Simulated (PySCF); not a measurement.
## Atomic charges by several schemes

C₈H₉ (charge +1).
SMILES with atom numbers: `[CH3:1][CH+:2][c:3]1[cH:4][cH:5][cH:6][cH:7][cH:8]1` (hydrogens: H9, H10, H11 on C1; H12 on C2; H13 on C4; H14 on C5; H15 on C6; H16 on C7; H17 on C8)

Structure used (GFN2-xTB), in Å, numbered top down from 1:
```
atom  x, y, z in Å
C1     2.7079    0.2973   -0.1311
C2     1.5406   -0.4836   -0.4741
C3     0.2107   -0.2297   -0.1628
C4    -0.2139    0.9097    0.5826
C5    -1.5452    1.1062    0.8501
C6    -2.4968    0.1882    0.3993
C7    -2.1120   -0.9381   -0.3295
C8    -0.7853   -1.1497   -0.6113
H9     3.4185   -0.3422    0.4058
H10    3.2506    0.5503   -1.0496
H11    2.5105    1.1960    0.4436
H12    1.7364   -1.3836   -1.0505
H13    0.5139    1.6222    0.9374
H14   -1.8627    1.9725    1.4099
H15   -3.5416    0.3531    0.6173
H16   -2.8588   -1.6392   -0.6693
H17   -0.4800   -2.0173   -1.1776
```

Density: PBE0/pcSseg-1 (PySCF); schemes: Mulliken, IAO, Hirshfeld and ESP-fitted. One conformer (not necessarily the lowest) at the GFN2-xTB geometry, without solvent, vibrations or thermal averaging.

**Question.** What partial charge does each atom carry?

**Answer.** In e:

```csv
atom,environment,Mulliken,IAO,Hirshfeld,ESP-fitted
C1,methyl carbon,-0.181,-0.437,-0.073,-0.482
C2,carbon bonded to 2 C and H,-0.025,+0.105,+0.141,+0.177
C3,substituted aromatic carbon,-0.257,-0.022,+0.015,+0.062
C4,aromatic CH carbon,+0.049,-0.068,+0.025,-0.052
C5,aromatic CH carbon,-0.046,-0.129,-0.003,-0.139
C6,aromatic CH carbon,+0.013,-0.028,+0.060,+0.039
C7,aromatic CH carbon,-0.046,-0.133,-0.005,-0.086
C8,aromatic CH carbon,+0.049,-0.060,+0.029,-0.139
H9,methyl hydrogen,+0.203,+0.220,+0.103,+0.220
H10,methyl hydrogen,+0.203,+0.220,+0.103,+0.220
H11,methyl hydrogen,+0.173,+0.175,+0.076,+0.180
H12,hydrogen on C2,+0.160,+0.195,+0.097,+0.145
H13,aromatic hydrogen,+0.134,+0.183,+0.080,+0.165
H14,aromatic hydrogen,+0.143,+0.195,+0.086,+0.177
H15,aromatic hydrogen,+0.154,+0.202,+0.096,+0.165
H16,aromatic hydrogen,+0.145,+0.195,+0.086,+0.169
H17,aromatic hydrogen,+0.129,+0.187,+0.084,+0.178
```

Mean size of the charges over all atoms: ESP-fitted 0.164 e, IAO 0.162 e, Mulliken 0.124 e, Hirshfeld 0.068 e. Each set sums to the total charge, 1, to within 0.001 e. The IAO scheme projects the occupied orbitals on a minimal set of polarised atomic orbitals and counts the electrons in each atom's part of it.

Lowest charge. The schemes don't all agree: Mulliken C3 (-0.257); IAO C1 (-0.437); Hirshfeld C1 (-0.073); ESP-fitted C1 (-0.482).

Highest charge. The schemes don't all agree: Mulliken H9 and H10 (+0.203); IAO H9 and H10 (+0.220); Hirshfeld C2 (+0.141); ESP-fitted H9 and H10 (+0.220).

**Question.** How many electrons does the ESP-fitted scheme count on C8?

**Answer.** Z − q = 6 − (-0.139) = 6.139.

**Question.** Sum the charges by element.

**Answer.** 
```
element  atoms  Mulliken     IAO  Hirshfeld  ESP-fitted
      C      8    -0.443  -0.773     +0.189      -0.619
      H      9    +1.443  +1.772     +0.812      +1.620
```

**Question.** How closely do the schemes follow one another over all atoms?

**Answer.** Correlation coefficient and root-mean-square difference: IAO with ESP-fitted 0.97, 0.044 e; Hirshfeld with ESP-fitted 0.92, 0.134 e; IAO with Hirshfeld 0.92, 0.132 e; Mulliken with IAO 0.80, 0.107 e; Mulliken with Hirshfeld 0.72, 0.099 e; Mulliken with ESP-fitted 0.69, 0.132 e.

The run behind these numbers computed NMR shieldings as well. Hardware: one thread, Arm Neoverse V2, on a shared host. Cost: 19 s.
